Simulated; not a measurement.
Consider the substitution at a C–C bond: `CCCCCC` + `BO` → `BOCCC` + propane.

Computed with an electronic-structure code on PBE0-D4/def2-TZVP structures; ΔE is electronic, products minus reactants. CBS: MP2 limit from def2 TZ/QZ plus the TZ coupled-cluster correction, frozen cores. This one scheme is used for every species. Functionals use def2-TZVPP. B3LYP here is the variant with VWN-RPA as its local correlation; programs differ in this. One conformer a species, not always the lowest.

```tsv
level	ΔE (kJ/mol)	difference from CCSD(T)/CBS
PBE-D4	26.5	-6.5
r2SCAN-D4	26.0	-7.0
PBE0-D4	29.6	-3.4
ωB97M-V	30.1	-2.9
B2PLYP	21.8	-11.2
PBE	19.6	-13.4
PBE0	23.4	-9.6
B3LYP	13.2	-19.8
HF/def2-TZVPP	11.8	-21.2
MP2/def2-TZVPP	38.7	5.7
CCSD/def2-TZVPP	30.5	-2.5
CCSD(T)/def2-TZVPP	32.2	-0.8
HF/def2-QZVPP	11.4	-21.6
MP2/def2-QZVPP	39.0	6.0
HF/CBS(def2)	11.3	-21.7
CCSD/CBS(def2)	31.4	-1.6
CCSD(T)/CBS	33.0	0
```

Largest T1 diagnostic among the species: 0.014.

The D4 term adds +10.5 kJ/mol with B3LYP and +6.2 kJ/mol with PBE0; it sums over pairs of atoms, weighted by their polarisabilities, and B3LYP, whose exchange is more repulsive, gets the larger term. In def2-TZVPP, CCSD(T) changes the Hartree–Fock value by +20.3 kJ/mol (the triples alone add +1.6 kJ/mol) and MP2 changes it by +26.9 kJ/mol. From PBE to PBE0 (25 % exact exchange), in def2-TZVPP and without D4, ΔE moves by +3.8 kJ/mol.

CCSD(T)/CBS has its own doubt, a few kJ/mol and more with outer-core shells, so smaller differences from it don't rank the levels.

Wall times of runs on species here (5 to 20 atoms): PBE0-D4/def2-TZVPP single point (4 runs), 0.65 to 4 s each on 2 to 4 threads, plus one NVIDIA H100 GPU for one of the runs; PBE0-D4/def2-TZVP vibrational analysis (2 runs), 13 s to 1.7 min each on 2 threads. They ran on AMD EPYC 7R13 or Arm Neoverse V2 (where recorded). Some hosts and some GPUs were shared, and the program was a development build.
